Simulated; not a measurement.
Cl4F2Ga2, singlet, at a GFN2-xTB geometry (such geometries of metal compounds can be far from the true shape); the program with PBE/6-31G.

Input for the program:
Input:
```yaml
crystal:
  periodic: [false, false, false]
  atoms:
    - {symbol: Ga, position_ang: [1.61342749, 0.00143415, 0.00081136]}
    - {symbol: Ga, position_ang: [-1.61342749, -0.00143415, -0.00081136]}
    - {symbol: F, position_ang: [-0.00110633, 1.24695478, -0.00411769]}
    - {symbol: Cl, position_ang: [2.33949676, 0.00845802, 1.93276290]}
    - {symbol: Cl, position_ang: [2.34145082, -0.00429719, -1.93040894]}
    - {symbol: F, position_ang: [0.00110633, -1.24695478, 0.00411769]}
    - {symbol: Cl, position_ang: [-2.34145082, 0.00429719, 1.93040894]}
    - {symbol: Cl, position_ang: [-2.33949676, -0.00845802, -1.93276290]}
basis:
  gaussian:
    orbitals: 6-31G
hamiltonian:
  xc: pbe
scf: {lower_state_search: full}
```

Output, abridged:

```
Functional definition: PBE
1734 factors; their error is unknown
mean field evaluation 1: about -160218.7430 eV, gradient 6.0e1 eV
mean field evaluation 2: about -160200.1346 eV, gradient 1.2e2 eV
mean field evaluation 4: about -160224.8188 eV, gradient 3.4e0 eV
mean field evaluation 8: about -160224.8515 eV, gradient 4.1e-2 eV
mean field evaluation 16: about -160218.6863 eV, gradient 6.0e1 eV
mean field -160224.78407989 eV, -5888.1522106766 hartree, gradient 1.7e-5 eV, S^2 0.000000; 0 other end points of the search recorded, 0 dependent functions left out
reference -160224.78414247 eV, -5888.1522129765 hartree; 74, 74 occupied and 54, 54 virtual orbitals, 1734 factors
Total energy: -160224.78414247 eV, -5888.1522129765 hartree
```
